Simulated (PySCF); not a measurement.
# Substituent effects on chemical shifts

Parent skeleton `[BH:1]1[NH:2][BH:3][NH:4][BH:5][NH:6]1`; one hydrogen on atom 2 is replaced by X. Hydrogens on one atom are averaged.

Non-relativistic Hamiltonian, one conformer, no solvent, rapidly exchanging positions averaged. Shieldings: GIAO PBE0/pcSseg-1; geometry: PBE0-D3(BJ)/def2-SVP; PySCF 2.14.0 with density-fitted response routines.

Scale: 11B (100.73 ppm) vs BF3·OEt2; 15N (265.67 ppm) against NH3; TMS for 1H (31.27 ppm) (reference shieldings calculated alike).

Parent (X = H): B1/B3 27.5, N2 145.8, N4/N6 145.8, B5 27.5, H(B1)/H(B3) 4.77, H(B5) 4.77 ppm. Effects are Δδ = δ(X) − δ(H), positive for deshielding.

**Question.** Order these by the shift of N2, most shielded first.
A. X = cPr
B. X = BMe2
C. X = CHO
D. X = allyl

**Answer.** D (+6.9 ppm), A (+21.2 ppm), B (+47.6 ppm), C (+64.1 ppm).

**Question.** Order these by the shift of H(B1)/H(B3), most shielded first.
A. X = cPr
B. X = BMe2
C. X = allyl

**Answer.** C (-0.10 ppm), A (+0.21 ppm), B (+0.44 ppm).

Experimental scales use liquid or dissolved standards, which lie at an offset from isolated NH3 (liquid NH3: subtract about 20 ppm). Unscaled 15N shifts of sp2 nitrogen come out 20 to 40 ppm too high even then.

Timing: 5 timed runs behind this (PBE0/pcSseg-1 NMR shielding; inputs of 12 to 20 atoms) took 9.4 s to 1.9 min of wall time each (median 45 s), on one thread of various Arm Neoverse and Intel Xeon processors. The hosts were shared with other jobs, which can slow a run.
